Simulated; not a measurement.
Values are calculated unless marked as measured or tabulated.
Species: U XXXV. Configuration: [Kr] 4d10 4f12 (the NIST ground configuration).

Level of theory: scalar-relativistic Kohn-Sham, LB94 model potential, spin-polarised, spherical densities, finite nucleus; open shells are filled with parallel spins first (spin-orbit coupling, left out, can overturn this in heavy ions); Fermi nuclear charge, rms radius 5.8571 fm (a radial shooting solver on a logarithmic mesh with Libxc functionals).

Energy parts (eV):
| part | energy |
|---|---|
| kinetic | 878973.10 |
| electron-nucleus | -1822408.51 |
| Hartree | 209847.97 |
(The LB94 potential has no energy functional, so no total or exchange-correlation energy is given.)

Orbitals (lengths in bohr, moments of r in powers of bohr):
| orbital | occ. | eigenvalue (eV) | <r^4> |
|---|---|---|---|
| 1s up | 1 | -117417.4 | 1.949e-07 |
| 1s down | 1 | -117417.4 | 1.949e-07 |
| 2s up | 1 | -22891.25 | 0.00002662 |
| 2s down | 1 | -22891.34 | 0.00002662 |
| 2p up | 3 | -19228.63 | 0.00002417 |
| 2p down | 3 | -19228.71 | 0.00002417 |
| 3s up | 1 | -6603.237 | 0.0009313 |
| 3s down | 1 | -6602.854 | 0.0009304 |
| 3p up | 3 | -5584.787 | 0.001104 |
| 3p down | 3 | -5584.249 | 0.001102 |
| 3d up | 5 | -4701.009 | 0.0008470 |
| 3d down | 5 | -4700.682 | 0.0008457 |
| 4s up | 1 | -2452.052 | 0.01786 |
| 4s down | 1 | -2448.697 | 0.01788 |
| 4p up | 3 | -2113.198 | 0.02396 |
| 4p down | 3 | -2110.047 | 0.02400 |
| 4d up | 5 | -1774.231 | 0.02815 |
| 4d down | 5 | -1771.156 | 0.02822 |
| 4f up | 7 | -1421.437 | 0.02676 |
| 4f down | 5 | -1418.434 | 0.02684 |

The highest occupied level is 4f down at -1418.4 eV. The electron density at the nucleus is 6.762e+06 e/bohr^3 (large components only). Spin moment in Bohr magnetons: 2. The density falls to 0.001 e/bohr^3 at r = 1.08 bohr. The spin density at the nucleus is -10.73 e/bohr^3 (1s 0.08, 2s 2.50, 3s -36.38, 4s 23.07).

The run behind this needed 0.23 s of wall time on one thread (processor not recorded).
